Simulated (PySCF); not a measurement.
Isomers C$_{6}$H$_{11}$OPSi:

A. SMILES [SiH3]CP1(=O)C=CCC=C1
B. `C[Si](C)(C)c1cocp1`
C. SMILES COc1c([SiH3])ccp1C

Spectrum 1. ¹H NMR (300 MHz, computed): δ 9.12 (m, 1H), 8.02 (m, 1H), 0.33 (s, 9H). ¹³C{¹H} NMR (computed): δ 191.2 (CH), 156.6 (CH), 142.8 (C), 0.9 (CH3).

Spectrum 2. ¹H NMR (300 MHz, computed): δ 7.02 (m, 1H), 6.09 (m, 1H), 4.30 (s, 3H), 4.13 (s, 3H), 1.44 (m, 3H). ¹³C{¹H} NMR (computed): δ 200.5 (C), 148.8 (CH), 129.2 (CH), 117.2 (C), 61.3 (CH3), 12.7 (CH3).

Spectrum 3. ¹H NMR (300 MHz, computed): δ 6.88 (m, 2H), 6.63 (m, 2H), 4.12 (m, 3H), 3.05 (m, 1H), 2.55 (m, 1H), 0.95 (m, 2H). ¹³C{¹H} NMR (computed): δ 147.4 (CH), 139.2 (CH), 33.4 (CH2), 16.7 (CH2).

How the numbers were obtained: PBE0/pcSseg-1 with gauge-including orbitals, coordinates at the GFN2-xTB level, in PySCF 2.14 (non-relativistic, fast rotation and ring inversion assumed for equivalent nuclei, no solvent model, single conformer).

References, each an isolated molecule treated in the same way: ¹H (σ = 31.72 ppm), ¹³C (σ = 186.93 ppm) against TMS. Splittings of carbon signals by F and P are missing where no couplings were computed. Where no couplings were computed, multiplicities follow the n + 1 count of equivalent neighbours, and m marks all less simple cases (inequivalent or close neighbours, rings, F or P nearby). Shifts are as computed. Against solution values, carbons near 30 ppm lie about +3 ppm off and those near 130 ppm about +5 ppm. Of 1211 compounds with measured shifts, 218 miss one by over three times the rms of a fit or turn the order of signals round; such compounds aren't used in these exercises.

Q: Which spectrum belongs to which compound?

A: 1–B, 2–C, 3–A.

- Spectrum 1 (B): 4 ¹³C signals; δC 0.9 is a methyl carbon bonded to Si; δH 9.12 is the hydrogen on an aromatic CH next to the ring oxygen.
- Spectrum 2 (C): 6 ¹³C signals; δC 61.3 is a methyl carbon bonded to O; δH 4.13 is the hydrogen on a methyl carbon bonded to O.
- Spectrum 3 (A): 4 ¹³C signals; δC 147.4 is an alkene CH; δC 139.2 is an alkene CH.

Timing: 3 timed runs behind this (PBE0/pcSseg-1 NMR shielding; inputs of 20 atoms) took 44 to 52 s of wall time each, on one thread of various Arm Neoverse and Intel Xeon processors. The hosts were shared with other jobs.
